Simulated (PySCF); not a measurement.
Electrostatic solvation of a mixed set.

Level: CAM-B3LYP/def2-SVPD in PySCF, non-relativistic, each on one gas-phase PBE0-D3(BJ)/def2-SVP geometry that isn't relaxed in the solvent. The solvent is an IEF-PCM continuum (cavity from Bondi-type radii × 1.2). Only the electrostatic response of the medium enters. Spin–orbit coupling is left out although an atom past zinc is present.

Question: Order them by E(solvent) − E(gas) in chloroform (ε = 4.711), most negative first (kJ/mol).
A. `[CH2:1]=[CH:2]/[CH:3]=[CH:4]/[CH:5]=[CH:6]/[C:7]#[N:8]` with C1–C2–C3–C4 180°, C3–C4–C5–C6 180°
B. `FC=C(F)F` (trifluoroethylene)
C. `[CH2:1]=[CH:2][C:3]1=[C:4]([CH2:5][C:6]#[N:7])[CH2:8]1` with C1–C2–C3–C4 180°, C3–C4–C5–C6 0°
D. `[CH2:1]=[CH:2]/[CH:3]=[CH:4]/[CH:5]=[CH:6]\[C:7]#[N:8]` with C1–C2–C3–C4 180°, C3–C4–C5–C6 180°
E. `[CH2:1]=[CH:2][c:3]1[cH:4][cH:5][cH:6][cH:7][n:8]1` with C1–C2–C3–C4 180°
F. `F[CH](F)[GeH3]`

Answer: A (-24.9), D (-23.2), C (-21.6), E (-13.3), F (-8.5), B (-6.4).

```csv
SMILES,charge,ΔE (kJ/mol),polarisation term (kJ/mol),HOMO shift (eV),dipole gas (D),dipole solvent (D),atoms,"lowest singlet, gas (eV)","lowest singlet, solvent (eV)"
C=C/C=C/C=C/C#N,0,-24.9,-29.2,+0.20,5.49,6.85,15,4.45,4.14
C=C/C=C/C=C\C#N,0,-23.2,-27.2,+0.16,4.73,5.98,15,4.43,4.14
C=CC1=C(CC#N)C1,0,-21.6,-24.9,+0.19,3.36,4.08,15,5.25,5.08
C=Cc1ccccn1,0,-13.3,-15.4,-0.02,1.90,2.59,15,4.70,4.78
F[CH](F)[GeH3],0,-8.5,-9.5,+0.13,1.99,2.35,8,7.86,7.87
FC=C(F)F,0,-6.4,-7.0,+0.15,1.31,1.55,6,6.69,6.65
```

Over the 6 neutral species the correlation coefficient of ΔE with the squared gas-phase dipole is -0.89. The polarisation term is half the interaction of the solute with the induced surface charges. Singlets are vertical TDDFT energies (frozen core, non-equilibrium response), the lowest in each medium.

Cost: 12 timed runs behind this (TDDFT CAM-B3LYP/def2-SVPD; inputs of 6 to 15 atoms) took 6.1 s to 2.7 min of wall time each (median 32 s), on one thread of Arm Neoverse V1 (where recorded). Some hosts were shared with other jobs, which can slow a run.
